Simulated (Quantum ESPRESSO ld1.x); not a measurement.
Species: Ac. Configuration: [Rn] 6d0.5 7s2 7d0.5 (fractional occupations, a model configuration). All-electron calculation, scalar-relativistic Kohn-Sham, LDA (Slater exchange, Perdew-Wang correlation), spin-polarised, spherical densities, point nucleus; open shells are filled with parallel spins first. Program: ld1.x of Quantum ESPRESSO 7.5.

Normalised radial functions P(r) = r R(r), r in bohr:

r	6s down	6d up	6d down
0.0008083	0.0505	0.0000	0.0000
0.001393	0.0715	0.0000	0.0000
0.002399	0.0962	0.0001	0.0001
0.004101	0.1171	0.0002	0.0002
0.007065	0.1165	0.0010	0.0010
0.01217	0.0616	0.0039	0.0039
0.02097	-0.0672	0.0142	0.0142
0.03613	-0.1818	0.0438	0.0437
0.06175	-0.0454	0.0972	0.0969
0.1064	0.2523	0.1100	0.1098
0.1833	-0.0790	-0.0495	-0.0494
0.3158	-0.2666	-0.1589	-0.1585
0.5398	0.5124	0.1465	0.1462
0.9299	-0.2783	0.2010	0.2003
1.602	-0.9306	-0.3450	-0.3446
2.76	-0.2699	-0.6003	-0.5973
4.718	-0.0126	-0.3469	-0.3492
8.128	0.0000	-0.0704	-0.0733
14	0.0000	-0.0036	-0.0039
24.13	0.0000	0.0000	0.0000
41.24	0.0000	0.0000	0.0000

6s down: eigenvalue -43.095 eV, 5 radial nodes at r = 0.0163, 0.0666, 0.171, 0.379, 0.835 bohr, <r> = 1.59 bohr, 90 % of the charge inside 2.27 bohr. 6d up: eigenvalue -4.292 eV, 3 radial nodes at r = 0.162, 0.439, 1.17 bohr, <r> = 3.29 bohr, 90 % of the charge inside 5.05 bohr. 6d down (empty): eigenvalue -4.084 eV, 3 radial nodes at r = 0.162, 0.439, 1.17 bohr, <r> = 3.31 bohr, 90 % of the charge inside 5.10 bohr.

Timing: the calculation behind this took 1.7 s on one thread (processor not recorded).
